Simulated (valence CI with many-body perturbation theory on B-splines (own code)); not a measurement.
## Basis-set convergence for Cm75+

Calculated by relativistic CI+MBPT: three valence electrons over a frozen Dirac-Fock core [Ar], a basis of 7 s, 7 p, 8 d, 6 f, 4 g, 1 h functions for each j, with the one-electron correlation potential Σ1, the two-electron term Σ2, the three-electron term Σ3, Breit, model QED; selected CI, second order for the rest, scaled by the run's own slope (own B-spline code, finite nucleus).

No measured spectrum was set against this ion. As an estimate, large intervals hold to a few tenths of a per cent, small ones and those within an open d or f shell to about a per cent. Only levels of the ground parity were solved; by the run's estimate the other parity begins above the list, which can be wrong where configurations are misplaced.

The reference run has the lowest level (3d3/2^3) J=3/2 and an ionisation energy of 9817.14 eV. Its largest variational space holds 3987 state functions.

Levels are named by their leading jj configuration (3d3/2^4 stands for four electrons in 3d with j = 3/2), which in mixed levels can hold well under half, so a name can repeat and another be missing. Letters in brackets count levels of one name in rising energy.

Changed runs:
A. basis 6 s, 6 p, 5 d, 5 f, 1 g
B. basis 5 s, 5 p, 4 d, 4 f

Excitation energies of the reference run in cm⁻¹, and shifts in cm⁻¹:

```json
{"Level": "(3d3/2^2 3d5/2) J=5/2 [a]", "Reference": "1926630", "A": "-251", "B": "-461"}
{"Level": "(3d3/2^2 3d5/2) J=3/2", "Reference": "1993390", "A": "-161", "B": "-174"}
{"Level": "(3d3/2^2 3d5/2) J=9/2", "Reference": "2020160", "A": "+92", "B": "+293"}
{"Level": "(3d3/2^2 3d5/2) J=7/2", "Reference": "2036380", "A": "+42", "B": "+166"}
{"Level": "(3d3/2^2 3d5/2) J=1/2", "Reference": "2053800", "A": "-11", "B": "+145"}
{"Level": "(3d3/2^2 3d5/2) J=5/2 [b]", "Reference": "2338500", "A": "+279", "B": "+699"}
{"Level": "Ionisation energy (eV)", "Reference": "9817.14", "A": "-0.07", "B": "-0.11"}
```

Run times: 3 timed runs behind this took 19 to 25 s of wall time each, on one thread of Arm Neoverse N1. The hosts were shared with other jobs.
